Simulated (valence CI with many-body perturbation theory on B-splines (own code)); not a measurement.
# Sg⁶⁶⁺: what the settings do

Calculated by relativistic CI+MBPT: four valence electrons over a frozen Dirac-Fock core [Kr], radial functions for each j: 6 s, 6 p, 5 d, 5 f, 1 g, with the one-electron correlation potential Σ1 (screened to all orders), the two-electron term Σ2, the three-electron term Σ3, Breit, model QED; selected single and double excitations, second order for the rest, scaled by the run's own slope (own B-spline code, finite nucleus).

The last digits are not significant, and no measured levels were compared; by estimate large intervals hold to a few tenths of a per cent, small ones and those within an open d or f shell to about a per cent. The list stops below the first excitations out of the core. Only levels of the ground parity were solved; by the run's estimate the other parity begins above the list, which can be wrong where configurations are misplaced.

The reference run has the lowest level (4d3/2^4) J=0 and an ionisation energy of 4753.65 eV. Its largest variational space holds 7427 state functions.

Levels are named by their leading jj configuration (3d3/2^4 stands for four electrons in 3d with j = 3/2), which in mixed levels can hold well under half, so a name can repeat and another be missing.

Changed runs:
A. lowest core n in screening and Σ2 2 → 2
B. scale of Σ1 1 → 0.9
C. shift of the energy in Σ1 (hartree) 0 → 27.222; scale of Σ1 1 → 0
D. correlating orbitals by l 3 3 3 3 1 → 2 2 1 1 0; natural orbitals for correlation on → off (bad on purpose)

Excitation energies of the reference run in cm⁻¹, and shifts in cm⁻¹:

```json
{"Level": "(4d3/2^3 4d5/2) J=1", "Reference": "920481", "A": "0", "B": "-211", "C": "-2115", "D": "-660"}
{"Level": "(4d3/2^3 4d5/2) J=4", "Reference": "986391", "A": "0", "B": "-212", "C": "-2121", "D": "-79"}
{"Level": "(4d3/2^3 4d5/2) J=2", "Reference": "1007180", "A": "0", "B": "-213", "C": "-2129", "D": "+361"}
{"Level": "(4d3/2^3 4d5/2) J=3", "Reference": "1021660", "A": "0", "B": "-213", "C": "-2132", "D": "+380"}
{"Level": "Ionisation energy (eV)", "Reference": "4753.65", "A": "0", "B": "-0.33", "C": "-3.25", "D": "-0.25"}
```

No effect on these energies: A.

Time and hardware: 5 timed runs behind this needed 23 to 29 s of wall time each (median 29 s), on one thread of Arm Neoverse V2. The hosts were shared with other jobs, which can slow a run.
